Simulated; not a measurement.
Reactions of CH5SbSe (`[CH3][SbH][SeH]`).

Calculated with an electronic-structure code (gas phase, PBE0-D4/def2-TZVP geometries, no zero-point term in ΔE). CBS: MP2 limit from def2 TZ/QZ plus the TZ coupled-cluster correction, frozen cores. This one scheme is used for every species. Functionals use def2-TZVPP. No spin–orbit coupling; open shells (•) take unrestricted orbitals. Elements past krypton have def2 core potentials. For Ge, Sb, Se outer-core shells are correlated without core-valence functions, which leaves a few kJ/mol of doubt a bond. Scalar relativity is left out up to krypton. Each species was taken in one conformer, which may not be the lowest.

```json
{"reaction": "`[CH3][SbH][SeH]` + H₂S → `[CH3][SbH][SH]` + H₂Se", "CCSD(T)/CBS(def2) (kcal/mol)": "5.8"}
{"reaction": "`[CH3][SbH][SeH]` + `[F][Al]([F])[SiH3]` → `[CH3][SbH][SiH3]` + `[F][Al]([F])[SeH]`", "CCSD(T)/CBS(def2) (kcal/mol)": "-15.6"}
{"reaction": "`[CH3][SbH][SeH]` + `CO[SiH](Cl)Cl` → `CO[Si](Cl)(Cl)[SeH]` + `[CH3][SbH2]`", "CCSD(T)/CBS(def2) (kcal/mol)": "?"}
{"reaction": "`[CH3][SbH][SeH]` + `[AlH2][SH]` → `[CH3][SbH][S][AlH2]` + H₂Se", "CCSD(T)/CBS(def2) (kcal/mol)": "3.4"}
{"reaction": "`[CH3][SbH][SeH]` → `[CH3][SbH]`• + `[SeH]`•", "CCSD(T)/CBS(def2) (kcal/mol)": "62.8"}
{"reaction": "`[CH3][SbH][SeH]` + `CCO` → `CC[O][SbH][CH3]` + H₂Se", "CCSD(T)/CBS(def2) (kcal/mol)": "15.0"}
{"reaction": "`[CH3][SbH][SeH]` + H₂ → `[CH3][SbH2]` + H₂Se", "CCSD(T)/CBS(def2) (kcal/mol)": "?"}
{"reaction": "`[CH3][SbH][SeH]` + `[CH3][GeH2][Cl]` → `[CH3][GeH]([Cl])[SeH]` + `[CH3][SbH2]`", "CCSD(T)/CBS(def2) (kcal/mol)": "2.6"}
{"reaction": "`[CH3][SbH][SeH]` + `FCS` → `FC(S)[SeH]` + `[CH3][SbH2]`", "CCSD(T)/CBS(def2) (kcal/mol)": "?"}
{"reaction": "`[CH3][SbH][SeH]` + H₂O → `[CH3][SbH][OH]` + H₂Se", "CCSD(T)/CBS(def2) (kcal/mol)": "16.8"}
```

Task: Fill in the missing values. (Estimate.)

Result: Computed: `[CH3][SbH][SeH]` + `CO[SiH](Cl)Cl` → `CO[Si](Cl)(Cl)[SeH]` + `[CH3][SbH2]`: +4.6 kcal/mol; `[CH3][SbH][SeH]` + H₂ → `[CH3][SbH2]` + H₂Se: +13.8 kcal/mol; `[CH3][SbH][SeH]` + `FCS` → `FC(S)[SeH]` + `[CH3][SbH2]`: +30.8 kcal/mol.

Largest T1 diagnostic: 0.014, for `[F][Al]([F])[SiH3]`.

Wall-clock times of runs on species here (2 to 14 atoms): PBE0-D4/def2-TZVPP single point (23 runs), 0.05 to 7 s each on 2 to 4 threads, plus one NVIDIA H100 GPU for 2 of the runs; PBE0-D4/def2-TZVP relaxation (23 runs), 0.15 s to 1.8 min each on 2 to 4 threads, plus one NVIDIA H100 GPU for 2 of the runs; CCSD(T)/def2-TZVPP single point (23 runs), 0.1 s to 3.9 min each on 2 to 4 threads, plus one NVIDIA H100 GPU for 2 of the runs; PBE0-D4/def2-TZVP vibrational analysis (21 runs), 0.15 s to 4.3 min each on 2 to 4 threads. They ran on various AMD EPYC, Arm Neoverse and Intel Xeon processors (where recorded). Some hosts and some GPUs were shared, and the program was a development build.
